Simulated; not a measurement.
Dispersion coefficients C6 (hartree bohr^6) between ground-configuration atoms and ions, from the Casimir-Polder integral (3/pi) of alpha_A(iw) alpha_B(iw). All-electron calculation, scalar-relativistic Kohn-Sham, LDA (Slater exchange, VWN5 correlation), spin-unpolarised, spherical densities, finite nucleus; Fermi nuclear charge, rms radius of each element as measured or else 0.836 A^(1/3) + 0.57 fm. Program: a radial shooting solver on a logarithmic mesh with Libxc functionals. Response by self-consistent Sternheimer equations with the Hartree and adiabatic LDA kernel, the relativistic mass of each level held fixed and spin-orbit coupling left out. For heavy and open-shell atoms this level of theory can miss by tens of per cent.

\begin{tabular}{lrrrr}
C6 & Tl2+ & Rb & Br & Ca2+ \\ \hline
Tl2+ & 75.36 &  &  &  \\
Rb & 329.4 & 3888 &  &  \\
Br & 112.5 & 591.0 & 180.2 &  \\
Ca2+ & 28.45 & 105.0 & 40.69 & 11.09 \\
\end{tabular}

Static polarisabilities (bohr^3): Tl2+ ([Xe] 4f14 5d10 6s1) 11.57, Rb ([Kr] 5s1) 280.5, Br ([Ar] 3d10 4s2 4p5) 22.27, Ca2+ ([Ar]) 3.344. The combination rule 2 Ca Cb / ((alpha_b/alpha_a) Ca + (alpha_a/alpha_b) Cb) gives 113.8 for Tl2+-Br, against 112.5 from the integral.

Cost: 4 timed runs behind this took 0.2 to 1 s of wall time each, on one thread (processor not recorded).
